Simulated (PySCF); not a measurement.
Someone meant to run CASSCF(4,6)/6-31G* (PySCF) on H4P2, triplet, at a GFN2-xTB geometry (a higher spin typed on purpose: for a closed-shell molecule this is an excited state).

The PySCF input:
```python
from pyscf import gto, scf, mcscf
import numpy

mol = gto.Mole()
mol.atom = '''
    P    -1.226891   -0.335738    0.280869
    P     1.158700    0.250369   -0.287189
    H    -1.403516    0.960234    0.767493
    H    -1.633863    0.044954   -0.995117
    H     1.553873   -0.311179    0.919516
    H     2.506362    0.586525   -0.597088
'''
mol.basis = '6-31g*'
mol.charge = 0
mol.spin = 2
mol.verbose = 4
mol.build()

mf = scf.ROHF(mol)
mf.kernel()
mc = mcscf.CASSCF(mf, 45, 4)
mc.fix_spin_(ss=2.0)
mc.kernel()
occ = numpy.linalg.eigvalsh(mc.fcisolver.make_rdm1(mc.ci, mc.ncas, mc.nelecas))[::-1]
ss = mc.fcisolver.spin_square(mc.ci, mc.ncas, mc.nelecas)[0]
print('natural occupations', occ.round(4), ' <S^2>', round(ss, 4))
```

It wrote (shortened):

```
DIIS = <class 'pyscf.scf.diis.CDIIS'>
diis_start_cycle = 1
diis_space = 8
diis_damp = 0
SCF conv_tol = 1e-09
SCF conv_tol_grad = None
SCF max_cycles = 50
direct_scf = True
direct_scf_tol = 1e-13
num. doubly occ = 16  num. singly occ = 2
Set gradient conv threshold to 3.16228e-05
init E= -683.366231139536
  HOMO = -0.107099250613544  LUMO = 0.109167614517461  gap/eV = 5.88492
cycle= 1 E= -683.624396103575  delta_E= -0.258  |g|= 0.195  |ddm|= 1.77
  HOMO = -0.131114549805092  LUMO = 0.150678279554741  gap/eV = 7.66797
cycle= 2 E= -683.654025583786  delta_E= -0.0296  |g|= 0.0619  |ddm|= 0.367
  HOMO = -0.117582360449277  LUMO = 0.161843956046163  gap/eV = 7.60358
cycle= 3 E= -683.65672435269  delta_E= -0.0027  |g|= 0.0224  |ddm|= 0.16
  HOMO = -0.115063891462323  LUMO = 0.164375000660919  gap/eV = 7.60392
cycle= 4 E= -683.65733706952  delta_E= -0.000613  |g|= 0.00819  |ddm|= 0.058
  HOMO = -0.116696005078811  LUMO = 0.163743479550139  gap/eV = 7.63115
cycle= 5 E= -683.657453278602  delta_E= -0.000116  |g|= 0.00323  |ddm|= 0.035
  HOMO = -0.116285927344163  LUMO = 0.16385310252522  gap/eV = 7.62297
cycle= 6 E= -683.657498020412  delta_E= -4.47e-05  |g|= 0.00166  |ddm|= 0.0235
  HOMO = -0.116564318301393  LUMO = 0.163662186832275  gap/eV = 7.62535
cycle= 7 E= -683.657511635201  delta_E= -1.36e-05  |g|= 0.000652  |ddm|= 0.0164
  HOMO = -0.116496525259392  LUMO = 0.163703718982879  gap/eV = 7.62464
cycle= 8 E= -683.657513772954  delta_E= -2.14e-06  |g|= 0.000234  |ddm|= 0.00693
  HOMO = -0.116527835032864  LUMO = 0.163690901622489  gap/eV = 7.62514
cycle= 9 E= -683.657514067878  delta_E= -2.95e-07  |g|= 7.26e-05  |ddm|= 0.00243
  HOMO = -0.116527816676422  LUMO = 0.163693362002947  gap/eV = 7.62521
cycle= 10 E= -683.657514091375  delta_E= -2.35e-08  |g|= 2.54e-05  |ddm|= 0.000597
  HOMO = -0.116528150113301  LUMO = 0.163693227258972  gap/eV = 7.62521
cycle= 11 E= -683.657514093612  delta_E= -2.24e-09  |g|= 1.09e-05  |ddm|= 0.000142
  HOMO = -0.116527404641918  LUMO = 0.163693685140895  gap/eV = 7.62520
cycle= 12 E= -683.657514094179  delta_E= -5.67e-10  |g|= 4.65e-06  |ddm|= 6.21e-05
  HOMO = -0.116527610008387  LUMO = 0.163693564351054  gap/eV = 7.62521
Extra cycle  E= -683.657514094235  delta_E= -5.65e-11  |g|= 2.7e-06  |ddm|= 1.54e-05
converged SCF energy = -683.657514094235
Traceback (most recent call last):
  File "input.py", line 23, in <module>
  File "site-packages/pyscf/mcscf/mc1step.py", line 870, in kernel
  File "site-packages/pyscf/mcscf/casci.py", line 878, in check_sanity
AssertionError
```

Q: What went wrong, and how is it mended?

A: The active space reaches past the basis. The run stops with an error: `AssertionError`. Mend: 6 orbitals.
```diff
 mf.kernel()
-mc = mcscf.CASSCF(mf, 45, 4)
+mc = mcscf.CASSCF(mf, 6, 4)
 mc.fix_spin_(ss=2.0)
```
The mended run converges to -683.68216 Eh.
